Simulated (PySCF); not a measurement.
29Si chemical shifts

Theory: geometry: GFN2-xTB, shieldings: GIAO PBE0/pcSseg-1, in PySCF 2.14.0 with density-fitted response routines (non-relativistic Hamiltonian, single conformer, rapidly exchanging positions averaged, in vacuum).

Shieldings were converted by a linear fit to measured shifts: 29Si: δ = 279.94 − 0.822σ (rms 8.9 ppm, 72 shifts, 25.8 ppm with the 6 outliers that the fit left out vs TMS, solution or neat liquid). Occasional misses reach two or three times the rms, and more in compound classes unlike the fitted ones.

(1) Give the 29Si shifts of `C=C[Si](N)(N)O[SiH3]`, `C=C1C[SiH2]O[SiH2][SiH2]1`, `CNC[SiH2]C#N`, `O=C(/C=C\C(Cl)Cl)CC[SiH3]`.

(2) Match the shifts -17.1, -31.2, -39.9, -59.3, -70.7 ppm to `C#C[Si@@](F)(C#CC)OCC`, `CC(=O)[SiH2]NC=O`, `CO[Si@H](F)c1ccccc1`, `C=C1CO[Si@H](N)O1`, `C/C(C=O)=N\[SiH2]O`.

Answers

(1) 
```json
{"compound": "[CH2:1]=[CH:2][Si:3]([NH2:4])([NH2:5])[O:6][SiH3:7]", "environment": "Si3: silicon bonded to C, 2 N, O", "δ (ppm)": "-40.7"}
{"compound": "[CH2:1]=[CH:2][Si:3]([NH2:4])([NH2:5])[O:6][SiH3:7]", "environment": "Si7: silicon bonded to O, 3 H", "δ (ppm)": "-46.1"}
{"compound": "[CH2:1]=[C:2]1[CH2:3][SiH2:4][O:5][SiH2:6][SiH2:7]1", "environment": "Si4: silicon bonded to C, O, 2 H, in a 6-membered ring", "δ (ppm)": "-21.0"}
{"compound": "[CH2:1]=[C:2]1[CH2:3][SiH2:4][O:5][SiH2:6][SiH2:7]1", "environment": "Si6: silicon bonded to O, Si, 2 H, in a 6-membered ring", "δ (ppm)": "-26.4"}
{"compound": "[CH2:1]=[C:2]1[CH2:3][SiH2:4][O:5][SiH2:6][SiH2:7]1", "environment": "Si7: silicon bonded to C, Si, 2 H, in a 6-membered ring", "δ (ppm)": "-68.8"}
{"compound": "CNC[SiH2]C#N", "environment": "silicon bonded to 2 C, 2 H", "δ (ppm)": "-68.5"}
{"compound": "O=C(/C=C\\C(Cl)Cl)CC[SiH3]", "environment": "silicon bonded to C, 3 H", "δ (ppm)": "-67.1"}
```

(2) -17.1: C=C1CO[Si@H](N)O1 (silicon bonded to N, 2 O, H, in a 5-membered ring); -31.2: CO[Si@H](F)c1ccccc1 (silicon bonded to C, F, O, H); -39.9: C/C(C=O)=N\[SiH2]O (silicon bonded to N, O, 2 H); -59.3: CC(=O)[SiH2]NC=O (silicon bonded to C, N, 2 H); -70.7: C#C[Si@@](F)(C#CC)OCC (silicon bonded to 2 C, F, O).

Cost: 9 timed runs behind this (PBE0/pcSseg-1 NMR shielding; inputs of 14 to 20 atoms) needed 24 s to 1.9 min of wall time each (median 42 s), on one thread of various Arm Neoverse processors. The hosts were shared with other jobs.
